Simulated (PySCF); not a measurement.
B2(mu-H)2(H)4 (B2H6), SMILES B.B (of the two monomers; the molecule is their bridged dimer), neutral, multiplicity 1. Geometry optimised at PBE0-D3(BJ)/def2-TZVP. The isomer is the one that the SMILES or the coordinates give; other isomers of the formula were not compared.

Method: PBE0-D3(BJ)/def2-TZVP (PySCF).

Harmonic wavenumbers (cm⁻¹): 328, 828, 848, 902, 911, 930, 980, 991, 1181, 1189, 1725, 1897, 2043, 2193, 2606, 2620, 2699, 2715. Rotational constants (GHz): 80.14, 18.75, 17.21; symmetry number 4.

Problem. Work out the zero-point energy and the ideal-gas rigid-rotor harmonic-oscillator thermochemistry at 298.15 K and 1 atm.

Solution. ZPE = ½ Σ hcν = ½ × 27584 cm⁻¹ = 39.43 kcal/mol. H − E(el) = 42.30 kcal/mol. Entropy in cal/(mol K): translation 35.89, rotation 17.30, vibration 2.32, total 55.51. G − E(el) = 25.75 kcal/mol. Cp = 13.48 cal/(mol K).
